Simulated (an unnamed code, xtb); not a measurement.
# C6H8NO+: 6 structures ranked

6 gas-phase structures of C6H8NO+, from a drawn sample of its isomers (lower ones may exist). Each was relaxed with GFN2-xTB; where two conformers were screened, the lower at r2SCAN-D4/def2-SVP is listed:

A. `COc1cc[nH+]cc1`, a singlet
B. `c1c[n+]2c(o1)CCC2`, a singlet
C. `COc1ccc[nH+]c1`, a singlet
D. `C=Cc1occ[n+]1C`, a singlet
E. `C=Cc1coc[n+]1C`, a singlet
F. `C=Cc1c[n+](C)co1`, a singlet

Task: Estimate their order in r2SCAN-D4/def2-SVP energy at these geometries, lowest first.

Result: Calculated order at r2SCAN-D4/def2-SVP: A (0.000), C (0.297), B (0.566), D (1.094), F (1.227), E (1.410) eV.

Energies above the lowest of each column, in eV; the last columns are at PBE-D3(BJ)/def2-SVP geometries and were run for some of them only (a dash: not run or not comparable):

| structure | GFN2-xTB | HF/STO-3G | r2SCAN-D4/def2-SVP | PBE-D3(BJ)/def2-SVP | CCSD(T)/def2-SVP + ΔMP2/def2-TZVPP |
| --- | --- | --- | --- | --- | --- |
| A | 0.499 | 0.866 | 0.000 | 0.000 | 0.000 |
| C | 0.740 | 1.325 | 0.297 | 0.268 | 0.285 |
| B | 0.000 | 0.000 | 0.566 | 0.494 | 0.385 |
| D | 0.936 | 1.674 | 1.094 | – | – |
| F | 1.057 | 1.953 | 1.227 | – | – |
| E | 1.138 | 2.076 | 1.410 | – | – |

CCSD(T)/def2-SVP + ΔMP2/def2-TZVPP puts A lowest of those it was run on; GFN2-xTB picks B, HF/STO-3G picks B. Flexible structures stand in one conformer each, not always the lowest. Frequencies (GFN2-xTB) were run for A, B, C alone. ΔMP2 is the change of the MP2 energy from the smaller to the larger basis.

Over these structures GFN2-xTB departs from r2SCAN-D4/def2-SVP by 0.339 eV on average once a common shift is removed. The r2SCAN-D4/def2-SVP energy: about 2.8 s on a shared host (unnamed code, xtb 6.7.1).

Hardware used for the timed runs behind this: 2 threads of Intel Xeon at 2.7 GHz. The machines were shared with other jobs.
